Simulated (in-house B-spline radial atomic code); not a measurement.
# The curium ion Cm⁶⁺: [He] 2s2 (2p1/2)1 (2p3/2)4 3s2 3p6 3d10 4s2 4p6 4d10 4f14 5s2 5p6 5d10 5f5 6s2 6p6 (with a hole in an inner shell)

Computed with a radial B-spline atomic code at the basis-set limit: Dirac-Hartree-Fock, average of the jj configuration, Fermi nucleus of rms radius 5.81532 fm.

Z_r = [3n² - l(l+1)]/(2<r>); Z_e = n√(-2ε); the last column is Slater's effective charge. Values are occupation-weighted means over j. An effective charge above Z reflects the relativistic contraction of the inner shells.

| shell | electrons | ε (eV) | <r> (bohr) | Z_r | Z_e | Slater |
| --- | --- | --- | --- | --- | --- | --- |
| 1s | 2 | -129910 | 0.0128 | 117.22 | 97.72 | 95.70 |
| 2s | 2 | -25129 | 0.05267 | 113.91 | 85.95 | 92.20 |
| 2p | 5 | -20501 | 0.05094 | 98.15 | 77.64 | 92.20 |
| 3s | 2 | -6627.4 | 0.1368 | 98.65 | 66.21 | 85.60 |
| 3p | 6 | -5482.9 | 0.1407 | 88.81 | 60.22 | 85.60 |
| 3d | 10 | -4362.7 | 0.1297 | 80.95 | 53.72 | 75.85 |
| 4s | 2 | -1852.3 | 0.2955 | 81.21 | 46.67 | 69.25 |
| 4p | 6 | -1465.5 | 0.3165 | 72.67 | 41.51 | 69.25 |
| 4d | 10 | -1038.7 | 0.3289 | 63.85 | 34.95 | 57.85 |
| 4f | 14 | -618.34 | 0.3208 | 56.11 | 26.97 | 46.45 |
| 5s | 2 | -502.25 | 0.608 | 61.68 | 30.38 | 39.35 |
| 5p | 6 | -374.07 | 0.6759 | 54.00 | 26.22 | 39.35 |
| 5d | 10 | -223.76 | 0.7817 | 44.13 | 20.28 | 25.85 |
| 6s | 2 | -140.86 | 1.284 | 42.04 | 19.31 | 15.00 |
| 6p | 6 | -102.44 | 1.492 | 35.52 | 16.46 | 15.00 |
| 5f | 5 | -91.903 | 1.03 | 30.57 | 12.99 | 17.60 |

The least bound orbital is 5f7/2 at -91.13 eV, while the most diffuse is 6p3/2 (<r> = 1.548 bohr against 1.038 bohr): energy order and size order differ. The part-filled 2p shell lies below the filled 6p shell in orbital energy.

For the 1s electron the small component carries 14.1 % of the norm, the zero-frequency Breit interaction raises the level by 558.1 eV, self-energy by 417.7 eV, and vacuum polarisation lowers it by 111.1 eV.

Time and hardware: the calculation behind this took 1.5 s (wall time) on one thread (processor not recorded).
